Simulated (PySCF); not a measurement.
Record of a relaxation.

Compound: C5H13NOSi.
SMILES with atom numbers: `[CH3:1][CH2:2][SiH2:3][C:4](=[O:5])[N:6]([CH3:7])[CH3:8]` (hydrogens: H9, H10, H11 on C1; H12, H13 on C2; H14, H15 on Si3; H16, H17, H18 on C7; H19, H20, H21 on C8)

Method: PySCF 2.14.0, PBE0/6-31G* geometry optimisation, gas phase; density fitting, grid level 1; the optimiser is geomeTRIC in internal coordinates, started from a GFN2-xTB structure. The frame can shift and turn from step to step; on so coarse a grid that alone can change the energy by a few meV, and forces under 0.02 eV/Å are noise.

Step 0: E = -16797.5717 eV, largest atomic force 0.893 eV/Å
```
atom  x, y, z in Å  |  force x, y, z in eV/Å
C1      3.638    0.693    0.279   -0.263  -0.056  -0.022
C2      2.449   -0.260    0.238   -0.075   0.211  -0.016
Si3     0.790    0.621    0.002    0.428  -0.770   0.148
C4     -0.574   -0.725    0.150    0.099  -0.040  -0.006
O5     -0.218   -1.879    0.358    0.460  -0.357   0.095
N6     -1.885   -0.413    0.045   -0.795   0.128  -0.075
C7     -2.889   -1.443    0.196    0.283  -0.059   0.024
C8     -2.400    0.905   -0.201   -0.021  -0.185   0.067
H9      3.539    1.396    1.103    0.091   0.234   0.200
H10     4.571    0.146    0.408    0.240  -0.059   0.020
H11     3.704    1.266   -0.644    0.144   0.202  -0.216
H12     2.594   -0.983   -0.567   -0.161  -0.155  -0.131
H13     2.421   -0.842    1.161   -0.199  -0.130   0.117
H14     0.715    1.271   -1.317   -0.003   0.254  -0.363
H15     0.575    1.645    1.037   -0.024   0.352   0.260
H16    -3.537   -1.222    1.047   -0.134   0.042   0.107
H17    -2.373   -2.386    0.368    0.018  -0.074   0.010
H18    -3.498   -1.517   -0.707   -0.124  -0.004  -0.121
H19    -3.033    0.896   -1.094   -0.053   0.103  -0.125
H20    -3.008    1.239    0.645   -0.069   0.142   0.077
H21    -1.590    1.611   -0.353    0.157   0.221  -0.048
```

Step 1: E = -16797.6222 eV, largest atomic force 0.109 eV/Å
```
atom  x, y, z in Å  |  force x, y, z in eV/Å
C1      3.582    0.953    0.202    0.043   0.050   0.001
C2      2.384    0.005    0.177   -0.046  -0.076   0.006
Si3     0.730    0.872   -0.033    0.014   0.098  -0.023
C4     -0.652   -0.468    0.135    0.043  -0.053   0.020
O5     -0.260   -1.614    0.355   -0.043   0.058  -0.011
N6     -1.977   -0.156    0.026    0.108  -0.015   0.010
C7     -2.969   -1.194    0.183   -0.097   0.007  -0.007
C8     -2.465    1.174   -0.217   -0.037   0.053  -0.031
H9      3.513    1.671    1.028    0.004  -0.012  -0.013
H10     4.523    0.402    0.326   -0.025   0.009  -0.004
H11     3.664    1.531   -0.727   -0.005  -0.014   0.011
H12     2.485   -0.730   -0.633   -0.019   0.018   0.016
H13     2.333   -0.587    1.100   -0.012   0.016  -0.016
H14     0.644    1.564   -1.359   -0.001  -0.038   0.020
H15     0.543    1.941    1.001    0.007  -0.044  -0.004
H16    -3.629   -0.973    1.034    0.021  -0.009  -0.015
H17    -2.448   -2.135    0.359    0.017  -0.012   0.003
H18    -3.588   -1.277   -0.721    0.018  -0.007   0.020
H19    -3.079    1.203   -1.128    0.010   0.002   0.007
H20    -3.082    1.530    0.620    0.010  -0.005   0.001
H21    -1.635    1.874   -0.349   -0.008  -0.026   0.011
```

Step 2: E = -16797.6231 eV, largest atomic force 0.046 eV/Å
```
atom  x, y, z in Å  |  force x, y, z in eV/Å
C1      3.580    0.948    0.197    0.012   0.004  -0.003
C2      2.377    0.004    0.180   -0.001  -0.019   0.006
Si3     0.729    0.878   -0.031    0.013   0.044  -0.008
C4     -0.648   -0.464    0.141   -0.016  -0.040   0.003
O5     -0.262   -1.610    0.362    0.029   0.015   0.003
N6     -1.973   -0.154    0.028   -0.003   0.010  -0.006
C7     -2.965   -1.193    0.180   -0.024  -0.003   0.001
C8     -2.462    1.177   -0.216   -0.016   0.009  -0.005
H9      3.516    1.670    1.020   -0.002  -0.003  -0.001
H10     4.518    0.394    0.321    0.001   0.000  -0.001
H11     3.660    1.521   -0.734   -0.003  -0.004  -0.002
H12     2.470   -0.733   -0.627   -0.004   0.001   0.001
H13     2.323   -0.584    1.105   -0.002   0.007   0.002
H14     0.641    1.562   -1.359   -0.004  -0.013  -0.002
H15     0.545    1.945    1.002    0.000  -0.012   0.008
H16    -3.627   -0.977    1.028    0.006   0.002   0.001
H17    -2.440   -2.133    0.357    0.000   0.001   0.002
H18    -3.579   -1.278   -0.726    0.006   0.002   0.000
H19    -3.071    1.208   -1.129    0.005  -0.003   0.001
H20    -3.082    1.530    0.620    0.003  -0.001  -0.001
H21    -1.631    1.876   -0.341    0.001   0.003   0.003
```

Step 3: E = -16797.6232 eV, largest atomic force 0.048 eV/Å
```
atom  x, y, z in Å  |  force x, y, z in eV/Å
C1      3.582    0.939    0.191   -0.012  -0.020  -0.005
C2      2.372    0.003    0.184    0.022   0.019   0.001
Si3     0.731    0.886   -0.028   -0.011   0.004   0.001
C4     -0.646   -0.456    0.147    0.006   0.027  -0.010
O5     -0.250   -1.598    0.371   -0.034  -0.033   0.008
N6     -1.972   -0.151    0.030   -0.024  -0.007  -0.006
C7     -2.963   -1.193    0.177    0.039  -0.009   0.006
C8     -2.466    1.179   -0.214    0.013  -0.012   0.007
H9      3.526    1.666    1.010   -0.001   0.004   0.005
H10     4.516    0.380    0.314    0.010  -0.005   0.001
H11     3.662    1.506   -0.744    0.001   0.003  -0.006
H12     2.457   -0.739   -0.620    0.000  -0.010  -0.004
H13     2.315   -0.579    1.111    0.003   0.001   0.008
H14     0.641    1.562   -1.359   -0.001   0.010  -0.012
H15     0.550    1.952    1.005   -0.001   0.011   0.010
H16    -3.629   -0.979    1.023   -0.005   0.003   0.008
H17    -2.437   -2.132    0.354   -0.005   0.001   0.002
H18    -3.573   -1.278   -0.732   -0.004   0.002  -0.008
H19    -3.069    1.210   -1.131   -0.001  -0.003  -0.004
H20    -3.091    1.527    0.620   -0.003   0.000  -0.001
H21    -1.637    1.881   -0.332    0.007   0.012  -0.001
```

Step 4: E = -16797.6234 eV, largest atomic force 0.021 eV/Å
```
atom  x, y, z in Å  |  force x, y, z in eV/Å
C1      3.584    0.935    0.188   -0.008  -0.012  -0.004
C2      2.372    0.002    0.185    0.011   0.017  -0.004
Si3     0.730    0.888   -0.025   -0.004  -0.012   0.002
C4     -0.648   -0.455    0.150    0.002   0.018  -0.006
O5     -0.257   -1.598    0.376    0.000  -0.009   0.004
N6     -1.973   -0.148    0.031   -0.007  -0.008  -0.001
C7     -2.962   -1.192    0.176    0.009   0.004   0.002
C8     -2.467    1.182   -0.213    0.009  -0.015   0.003
H9      3.531    1.664    1.005    0.001   0.003   0.001
H10     4.518    0.374    0.310    0.003  -0.002   0.001
H11     3.663    1.499   -0.749    0.002   0.002  -0.002
H12     2.453   -0.742   -0.617   -0.003  -0.008   0.001
H13     2.316   -0.577    1.115    0.003   0.001   0.006
H14     0.640    1.562   -1.358    0.000   0.007  -0.003
H15     0.551    1.955    1.008   -0.002   0.004   0.002
H16    -3.630   -0.980    1.021   -0.006   0.001   0.003
H17    -2.435   -2.130    0.353   -0.003   0.005   0.001
H18    -3.570   -1.277   -0.734   -0.006   0.001  -0.002
H19    -3.067    1.212   -1.132   -0.001   0.002  -0.004
H20    -3.095    1.528    0.618   -0.003   0.000  -0.002
H21    -1.638    1.885   -0.328    0.003   0.002   0.001
```

Task: Summarise the path.

Result: The energy falls by 4.98 kJ/mol from step 0 to step 4; nine tenths of that is first reached at step 1. It falls at every step. The largest force goes from 0.893 to 0.021 eV/Å. Among the bonds Si3–H14 changes most (a near tie, within 0.001 Å, with another), from 1.472 to 1.496 Å; the atoms move by 0.042 Å rms after alignment.

Task: Follow the three bonds and two angles with the largest change from start to end.

Result: 
```json
{"step": "0", "E above end (kJ/mol)": "4.98", "largest force (eV/Å)": "0.893", "Si3–H14 (Å)": "1.472", "Si3–H15 (Å)": "1.472", "C2–Si3 (Å)": "1.893", "Si3–C4–O5 (°)": "117.8", "Si3–C2–H13 (°)": "109.3"}
{"step": "1", "E above end (kJ/mol)": "0.11", "largest force (eV/Å)": "0.109", "Si3–H14 (Å)": "1.498", "Si3–H15 (Å)": "1.498", "C2–Si3 (Å)": "1.879", "Si3–C4–O5 (°)": "115.7", "Si3–C2–H13 (°)": "107.6"}
{"step": "2", "E above end (kJ/mol)": "0.02", "largest force (eV/Å)": "0.046", "Si3–H14 (Å)": "1.496", "Si3–H15 (Å)": "1.496", "C2–Si3 (Å)": "1.876", "Si3–C4–O5 (°)": "116.1", "Si3–C2–H13 (°)": "107.5"}
{"step": "3", "E above end (kJ/mol)": "0.02", "largest force (eV/Å)": "0.048", "Si3–H14 (Å)": "1.495", "Si3–H15 (Å)": "1.495", "C2–Si3 (Å)": "1.876", "Si3–C4–O5 (°)": "115.6", "Si3–C2–H13 (°)": "107.5"}
{"step": "4", "E above end (kJ/mol)": "0.00", "largest force (eV/Å)": "0.021", "Si3–H14 (Å)": "1.496", "Si3–H15 (Å)": "1.496", "C2–Si3 (Å)": "1.877", "Si3–C4–O5 (°)": "115.8", "Si3–C2–H13 (°)": "107.4"}
```

The cost below is that of the whole optimisation. On Intel Xeon Platinum 8488C, one thread, shared host, this took 41 s wall and 0.65 GiB of memory at its peak.
